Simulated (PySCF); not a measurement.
Compound: C8H5NO2RuS (singlet state).
Geometry (PBE0-D3(BJ)/def2-SVP, Å), atoms numbered from 1 in this order:
```
atom  x, y, z in Å
Ru1    0.015    0.170   -0.404
C2     1.200   -0.547    1.372
C3    -0.176   -0.714    1.684
C4    -0.814    0.552    1.661
C5     0.185    1.533    1.330
C6     1.423    0.857    1.156
H7     1.948   -1.336    1.327
H8    -0.678   -1.669    1.835
H9    -1.864    0.746    1.872
H10    0.030    2.609    1.265
H11    2.379    1.326    0.928
C12    1.287    0.108   -1.768
O13    2.101    0.089   -2.569
C14   -1.093    1.257   -1.444
O15   -1.773    1.943   -2.052
N16   -0.898   -1.468   -1.146
C17   -1.351   -2.202   -1.962
S18   -1.977   -3.238   -3.010
```

Probes without a nucleus sit at each ring's centroid and 1 Å off its mean plane on both sides; NICS is minus the shielding there, NICSzz its component along the normal. Level: GIAO B3LYP/pcSseg-1 (def2-TZVP on Ru) (PySCF, non-relativistic apart from core potentials, gas phase) on the PBE0-D3(BJ)/def2-SVP geometry, one conformer. Atoms past krypton carry core potentials. Spin–orbit coupling is left out although an atom past zinc is present.

Ring bond lengths (Å): C2–C3 1.421, C3–C4 1.418, C4–C5 1.439, C5–C6 1.421, C6–C2 1.438.

Give the NICS values of each ring in ppm.

```tsv
ring	type	NICS(0)	NICS(1), two faces	NICS(1)zz, two faces	rms pucker (Å)	centre to ring atoms, mean (Å)
C2–C3–C4–C5–C6	5-membered carbocycle	-24.4	-11.6 / -51.4	-27.5 / -3.5	0.00	1.21
```

What do they say, and how far can they be read as aromaticity?

- C2–C3–C4–C5–C6: mean NICS(1)zz -15.5 ppm, shielded. C2, C3, C4, C5, C6 have four or more neighbours, so the value isn't read as a sign of a π ring current. The two faces differ by 24.0 ppm, so no symmetry operation interchanges them. NICS(0) lies 7 ppm above the mean NICS(1).

What is the mean of the two in-plane components of NICS at the second NICS(1) probe listed for ring C2–C3–C4–C5–C6, 1 Å off the ring?

The isotropic value is a third of the trace: (3 × -51.4 − (-3.5))/2 = -75.3 ppm.

How shielded are the nuclei of the rings and their hydrogens (means over atoms taken as equivalent)?

| atoms | environment | σ isotropic (ppm) | principal values of the symmetric part, first atom (ppm) |
| --- | --- | --- | --- |
| C2 (×5) | carbon bonded to 2 C, Ru and H | 85.6 | 44.0, 80.1, 159.2 |
| H7 (×5) | hydrogen on carbon | 26.43 | 22.1, 23.6, 33.1 |

How do the values depend on the level or the medium?

| level | NICS(0), C2–C3–C4–C5–C6 | mean NICS(1)zz, C2–C3–C4–C5–C6 |
| --- | --- | --- |
| B3LYP/pcSseg-1 (def2-TZVP on Ru), gas | -24.4 | -15.5 |
| PBE0/pcSseg-1 (def2-TZVP on Ru), gas | -24.9 | -16.4 |

The geometry is the same throughout.

Wall-clock times with 18 atoms in the input: B3LYP/pcSseg-1 Ru:def2-TZVP NMR shielding, 2.2 min; PBE0/pcSseg-1 Ru:def2-TZVP NMR shielding, 3.7 min. They ran on one thread of AMD EPYC. This isn't a like-for-like benchmark. The hosts were shared with other jobs, which can slow a run.
